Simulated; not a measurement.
Values are calculated unless marked as measured or tabulated.
Problem. Species: Ra I. Configuration: [Rn] 7s2. Level of theory: scalar-relativistic Kohn-Sham, PBE, spin-unpolarised, spherical densities, point nucleus (a radial shooting solver on a logarithmic mesh with Libxc functionals). Some entries of the table are withheld. Estimate them.

| orbital | occ. | eigenvalue (Ry) | <1/r> (bohr^-1) | <r> (bohr) |
|---|---|---|---|---|
| 1s | 2 | -7661.803 | 113.8 | 0.01455 |
| 2s | 2 | -1408.045 | 26.77 | 0.06116 |
| 2p | 6 | -1185.771 | 22.83 | 0.05640 |
| 3s | 2 | -349.2709 | 9.896 | 0.1578 |
| 3p | 6 | -286.8595 | 8.773 | 0.1611 |
| 3d | 10 | (1) | 8.180 | 0.1463 |
| 4s | 2 | -85.69222 | 4.297 | 0.3438 |
| 4p | 6 | -65.28196 | 3.815 | 0.3687 |
| 4d | 10 | (2) | 3.443 | 0.3842 |
| 4f | 14 | -20.02853 | 3.086 | 0.3877 |
| 5s | 2 | -17.81999 | (3) | 0.7314 |
| 5p | 6 | -11.73181 | 1.633 | (4) |
| 5d | 10 | -5.08625 | 1.322 | 0.9957 |
| 6s | 2 | -2.56994 | 0.7792 | (5) |
| 6p | 6 | -1.21856 | 0.6119 | 2.096 |
| 7s | 2 | -0.24120 | 0.2630 | 4.738 |

Solution. 
(1) 3d eigenvalue (Ry): -229.1483
(2) 4d eigenvalue (Ry): -43.53372
(3) 5s <1/r> (bohr^-1): 1.892
(4) 5p <r> (bohr): 0.8256
(5) 6s <r> (bohr): 1.674

Timing: the run behind this took 4.7 s on one thread (processor not recorded).
